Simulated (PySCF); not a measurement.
Isomers of C3H6Se, mass 121.963 u with the commonest isotopes. The calculation used PBE0-D3(BJ)/def2-SVP geometry optimisation, gas phase in PySCF 2.14.0. One conformer each, none proved a minimum here; rigid rotors.

Question: Order these by rotational constant B, largest first.
A. `[CH3:1][CH2:2][CH:3]=[Se:4]` with C1–C2–C3–Se4 -125°
B. `[SeH:1][CH:2]1[CH2:3][CH2:4]1` with H–Se1–C2–C3 142°
C. `C1C[Se]C1`

Answer: C (4225 MHz), B (2521 MHz), A (1786 MHz).

Question: Order these by dipole moment, smallest first.
A. `[Se]1CCC1`
B. `[SeH:1][CH:2]1[CH2:3][CH2:4]1` with H–Se1–C2–C3 142°
C. `[CH3:1][CH2:2][CH:3]=[Se:4]` with C1–C2–C3–Se4 -125°

Answer: B (1.38 D), A (1.71 D), C (2.38 D).

Question: Order these by rotational constant A, smallest first.
A. `[SeH:1][CH:2]1[CH2:3][CH2:4]1` with H–Se1–C2–C3 142°
B. `C1C[Se]C1`
C. `[CH3:1][CH2:2][CH:3]=[Se:4]` with C1–C2–C3–Se4 -125°

Answer: B (9762 MHz), A (15471 MHz), C (22570 MHz).

```
    SMILES  point group  Ia (u·Å²)  Ib (u·Å²)  Ic (u·Å²)      κ  μa (D)  μb (D)  μc (D)
 C1C[Se]C1           Cs      51.77     119.63     159.20  -0.68    1.70    0.00    0.15
  CCC=[Se]           C1      22.39     282.89     284.24  -1.00    2.32    0.19    0.47
[SeH]C1CC1            –      32.67     200.49     211.68  -0.98    1.19    0.61    0.36
```

Run times: 3 timed runs behind this (PBE0-D3(BJ)/def2-SVP geometry optimisation; inputs of 10 atoms) took 14 to 68 s of wall time each, on one thread (processor not recorded).
